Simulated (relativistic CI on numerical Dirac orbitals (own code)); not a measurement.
Radial Dirac CI calculation of Bk XLVI: levels, rates and radial parameters.

Command:

```sh
python run_levels.py task.json out
```

Input:

```
atom Bk  Z=97  charge=45  electrons=52
nucleus A=247  rms_radius_fm=5.8153
hamiltonian dirac-coulomb  breit=on  qed=on  c_scale=1
orbitals kli  potential=per-configuration
slater_scale 1
correlation none
mixing on
configurations
  [Kr] 4d10 4f6
  [Kr] 4d9 4f7
  [Kr] 4d8 4f8
  [Kr] 4d10 4f5 5s
end
```

Hardware: one thread of Neoverse-V1, on a shared host. Rates were computed among at most 500 levels.

Problem. How large is the problem, and how long does it take?

Solution. 15632 determinants at the lowest M give 15632 levels; 30 SCF iterations in all; about 360 s of CPU and 1.4 GiB at the peak.
